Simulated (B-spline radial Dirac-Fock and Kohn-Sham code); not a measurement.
The N6-O45O45 Auger spectrum of Cm³⁺

System: the Cm³⁺ ion, configuration [Rn] 5f7, inside a Watson sphere of charge -3 and radius 2.2 Å (a model of the Madelung potential; inside it an electron's potential energy is raised by 19.6 eV).

Model: Dirac-Fock (average of configuration) total-energy differences with a finite nucleus, the Breit interaction including its frequency dependence, and self-energy and vacuum-polarisation corrections. Program: an atomic code on a B-spline grid. The two-hole levels come from diagonalising the Coulomb interaction among the jj configurations; intensities are independent-particle Coulomb rates. Kinetic energies are from the vacuum level. The model has no electron correlation. Open outer shells are spectators and are not coupled to the holes.

| kinetic energy (eV) | J | leading jj holes (weight) | leading LS term (weight) | intensity (%) |
| --- | --- | --- | --- | --- |
| 190.0 | 0 | O4O4 (0.97) | ¹S0 (0.57) | 9.0 |
| 195.8 | 2 | O4O4 (0.98) | ³F2 (0.56) | 21.1 |
| 204.3 | 4 | O4O5 (0.99) | ¹G4 (0.89) | 45.3 |
| 204.8 | 1 | O4O5 (1.00) | ³P1 (1.00) | 1.6 |
| 205.8 | 2 | O4O5 (0.98) | ³P2 (0.51) | 3.8 |
| 207.9 | 3 | O4O5 (1.00) | ³F3 (1.00) | 8.3 |
| 212.1 | 0 | O5O5 (0.97) | ³P0 (0.57) | 0.6 |
| 216.4 | 2 | O5O5 (1.00) | ¹D2 (0.49) | 6.3 |
| 218.4 | 4 | O5O5 (0.99) | ³F4 (0.89) | 3.9 |

The strongest line, by its leading LS label ¹G4, lies at 204.3 eV. The mean weight of the leading component is 0.99 in jj and 0.72 in LS coupling, so jj labels describe these levels better.

Values without a named source are computed, but for edge energies of neutral atoms, which are taken from tables.
